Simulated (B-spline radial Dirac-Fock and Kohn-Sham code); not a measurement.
L3 emission of Cm⁵⁺

System: Cm⁵⁺, configuration 1s2 2s2 2p6 3s2 3p6 3d10 4s2 4p6 4d10 4f14 5s2 5p6 5d10 5f5 6s2 6p6, inside a Watson sphere of charge -5 and radius 2.7 Å (a model of the Madelung potential; inside it an electron's potential energy is raised by 26.7 eV).

Input of the calculation (task.json; shells as n, l, electrons):

```json
{"items": [{
  "Z": 96,
  "q": 5,
  "cfg": [[1, 0, 2], [2, 0, 2], [2, 1, 6], [3, 0, 2], [3, 1, 6], [3, 2, 10], [4, 0, 2], [4, 1, 6], [4, 2, 10], [4, 3, 14], [5, 0, 2], [5, 1, 6], [5, 2, 10], [5, 3, 5], [6, 0, 2], [6, 1, 6]],
  "A": 247,
  "rrms": 5.8153,
  "watson": [-5, 2.7],
  "do": ["binding", "quiet", "decay"],
  "holes": ["K", "L1", "L2", "L3", "M1", "M2", "M3", "M4", "M5", "N1", "N2", "N3", "N4", "N5", "N6", "N7"]
}]}
```

Launch: `python xray_run.py task.json out`

Method: independent-particle rates on relativistic LDA orbitals of the hole state (multipoles up to L = 3, Coulomb Auger matrix elements, transition energies from Dirac-Fock). Computed with a B-spline atomic structure program.

```csv
line,multipole,energy (eV),width (meV),share (%)
Lℓ (L3-M1),E1,12623.6,210,4.80
L3-M2,E2,13022.3,2.76,0.0632
L3-M3,E2,14122.2,2.53,0.0578
Lα2 (L3-M4),E1,14742.1,331,7.59
Lα1 (L3-M5),E1,14957.1,2910,66.6
Lβ6 (L3-N1),E1,17277.8,54.3,1.24
Lβ15 (L3-N4),E1,18045.1,67.4,1.54
Lβ2 (L3-N5),E1,18098.7,621,14.2
L3-N6,E2,18481.3,1.03,0.0236
L3-N7,E2,18495.2,5.67,0.130
Lβ7 (L3-O1),E1,18580.8,14.5,0.333
L3-O4,E1,18843.1,14.0,0.321
Lβ5 (L3-O5),E1,18854.2,130,2.97
L3-P1,E1,18922.0,3.30,0.0755
```

The listed lines hold 100.0 % of the radiative rate. The radiative width is 4.37 eV in the length form and 4.43 eV in the velocity form; the two differ because the transition energies are not eigenvalue differences of the potential that gave the orbitals.
